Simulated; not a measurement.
A made-up structure of C2H5BSi, singlet:

| atom | x (Å) | y (Å) | z (Å) |
| --- | --- | --- | --- |
| Si1 | 0.0163 | 0.0626 | -0.1006 |
| C2 | -0.6817 | 1.3477 | -0.9461 |
| B3 | 1.0797 | -0.9582 | -0.0284 |
| C4 | 0.0305 | -0.8684 | 1.0917 |
| H5 | -0.2741 | 1.6846 | -1.8647 |
| H6 | -1.5389 | 1.8923 | -0.6425 |
| H7 | 2.0388 | -1.4634 | -0.5034 |
| H8 | -0.7715 | -1.6039 | 1.1709 |
| H9 | 0.2819 | -0.4433 | 2.0646 |

It is relaxed with PBE-D4/def2-SVP and then PBE0-D4/def2-TZVP. Atoms count as bonded within 1.22 times the sum of their covalent radii (H–H: 0.88 Å). The end point is not checked to be a true minimum.

**Question.** Does its bonding change? (A judgement: the text doesn't fix the answer.)

**Answer.** The calculation gives: No: no bond forms or breaks.

Where it ends: The first stage lowers the energy by 5.93 eV in 25 steps. It ends as C₂H₅BSi ([CH2][Si]1[BH][CH2]1):
| atom | x (Å) | y (Å) | z (Å) |
| --- | --- | --- | --- |
| Si1 | 0.1944 | 0.1554 | -0.6518 |
| C2 | -0.8179 | 1.4555 | -1.0467 |
| B3 | 1.2109 | -1.2483 | 0.0763 |
| C4 | 0.1509 | -0.9922 | 1.0720 |
| H5 | -0.9750 | 1.7274 | -2.0838 |
| H6 | -1.3401 | 2.0434 | -0.3021 |
| H7 | 2.3534 | -1.5457 | 0.1704 |
| H8 | -0.9229 | -0.9109 | 0.8602 |
| H9 | 0.3272 | -1.0345 | 2.1469 |

Labels in which every atom is bracketed show which atoms are joined, not bond orders.

For scale, one of the runs: PBE0-D4/def2-TZVP relaxation, 160 basis functions, launched by `dft run in.yaml --threads 2 --pin off --events-out ev --progress --plain --max-ram 4352MiB`. The run took about 54 s on 2 CPU threads of an Arm Neoverse V1 (shared host).
